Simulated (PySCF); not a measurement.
# ²⁹Si chemical shifts

Method: GFN2-xTB geometry, PBE0/pcSseg-1 with gauge-including orbitals, in PySCF (no relativistic terms, one computed conformer, gas phase, rapidly exchanging positions averaged).

Shieldings were converted by a linear fit to measured shifts: ²⁹Si (scatter 8.9 ppm rms, 25.8 ppm with the 6 outliers that the fit left out vs TMS, solution or neat liquid). Occasional misses reach two or three times the rms, and more in compound classes unlike the fitted ones.

(1) Give the ²⁹Si shifts of `CO[Si@@H](N)[SiH2][SiH2]C#N`, `CC(=O)N[SiH2][SiH2]N`, `F[SiH3]`, `[SiH3][C@H]1C=NNC1`, `C[SiH2]NC(=O)[SiH2]N`, `C[Si@@H]1[SiH2]CC[C@@H]1C(F)(F)F`, `C=C(C=O)[SiH]([SiH3])[SiH3]`.

(2) Match the shifts -15.4, -38.1, -60.4 ppm to `CO[Si](F)(CF)OC`, `F[SiH3]`, `C=C1[C@@H](C#CC)[C@H]1O[SiH2]F`.

Answers

(1) 
```
                                                                 compound                                              environment  δ (ppm)
                [CH3:1][O:2][Si@@H:3]([NH2:4])[SiH2:5][SiH2:6][C:7]#[N:8]                       Si3: silicon bonded to N, O, Si, H    -15.8
                [CH3:1][O:2][Si@@H:3]([NH2:4])[SiH2:5][SiH2:6][C:7]#[N:8]                        Si6: silicon bonded to C, Si, 2 H    -90.4
                [CH3:1][O:2][Si@@H:3]([NH2:4])[SiH2:5][SiH2:6][C:7]#[N:8]                         Si5: silicon bonded to 2 Si, 2 H   -114.5
                        [CH3:1][C:2](=[O:3])[NH:4][SiH2:5][SiH2:6][NH2:7]                        Si6: silicon bonded to N, Si, 2 H    -54.1
                        [CH3:1][C:2](=[O:3])[NH:4][SiH2:5][SiH2:6][NH2:7]                        Si5: silicon bonded to N, Si, 2 H    -62.3
                                                                  F[SiH3]                                 silicon bonded to F, 3 H    -15.4
                                                       [SiH3][C@H]1C=NNC1                                 silicon bonded to C, 3 H    -67.9
                        [CH3:1][SiH2:2][NH:3][C:4](=[O:5])[SiH2:6][NH2:7]                         Si2: silicon bonded to C, N, 2 H    -43.1
                        [CH3:1][SiH2:2][NH:3][C:4](=[O:5])[SiH2:6][NH2:7]                         Si6: silicon bonded to C, N, 2 H    -58.0
[CH3:1][Si@@H:2]1[SiH2:3][CH2:4][CH2:5][C@@H:6]1[C:7]([F:8])([F:9])[F:10]  Si2: silicon bonded to 2 C, Si, H, in a 5-membered ring    -37.5
[CH3:1][Si@@H:2]1[SiH2:3][CH2:4][CH2:5][C@@H:6]1[C:7]([F:8])([F:9])[F:10]  Si3: silicon bonded to C, Si, 2 H, in a 5-membered ring    -65.3
                     [CH2:1]=[C:2]([CH:3]=[O:4])[SiH:5]([SiH3:6])[SiH3:7]                        Si5: silicon bonded to C, 2 Si, H    -75.3
                     [CH2:1]=[C:2]([CH:3]=[O:4])[SiH:5]([SiH3:6])[SiH3:7]                    Si6/7: silicon bonded to Si, 3 H (×2)    -95.5
```

(2) -15.4: F[SiH3] (silicon bonded to F, 3 H); -38.1: C=C1[C@@H](C#CC)[C@H]1O[SiH2]F (silicon bonded to F, O, 2 H); -60.4: CO[Si](F)(CF)OC (silicon bonded to C, F, 2 O).

Timing: 10 timed runs behind this (PBE0/pcSseg-1 NMR shielding; inputs of 5 to 21 atoms) needed 2.5 s to 2.3 min of wall time each (median 63 s), on one thread of various AMD EPYC, Arm Neoverse and Intel Xeon processors (where recorded). Some hosts were shared with other jobs.
